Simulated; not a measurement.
Values are calculated unless marked as measured or tabulated.
All-electron atom: the silver ion Ag1.75+ in [Kr] 4d(up 5, down 4.25) (fractional occupations, a model configuration). Code: a radial shooting solver on a logarithmic mesh with Libxc functionals. Model: scalar-relativistic Kohn-Sham, r2SCAN, spin-polarised, spherical densities, finite nucleus; meta-GGA in the generalised Kohn-Sham scheme; Fermi nuclear charge, rms radius 4.5454 fm.

Normalised radial functions P(r) = r R(r), r in bohr:

```
   r/bohr * 3d down, o 4p up, + 4d up (the largest magnitude, 1.67, reaches the edge; | marks zero, & curves that meet)
 0.002707                             &
 0.004038                             &
 0.006025                             &
 0.008988                             &o
   0.0133                             &o
  0.01984                             & o
   0.0296                             +*  o
  0.04416                             |+*  o
  0.06588                             | +  *o
  0.09828                             |   +o     *
   0.1455                            o|     +            *
    0.217                     o       |       +                 *
   0.3237                    o        |    +                     *
   0.4829                          +  |  o              *
   0.7204                 +           |      *        o
    1.066              +              |*               o
    1.591                  +          *       o
    2.373                        +    * o
     3.54                           + &
```

3d down: eigenvalue -380.50 eV, 0 radial nodes, <r> = 0.346 bohr, 90 % of the charge inside 0.547 bohr. 4p up: eigenvalue -79.396 eV, 2 radial nodes at r = 0.139, 0.444 bohr, <r> = 1.000 bohr, 90 % of the charge inside 1.48 bohr. 4d up: eigenvalue -25.971 eV, 1 radial node at r = 0.431 bohr, <r> = 1.32 bohr, 90 % of the charge inside 2.08 bohr.

Run time: the calculation behind this took 0.18 s of wall time on one thread (processor not recorded).
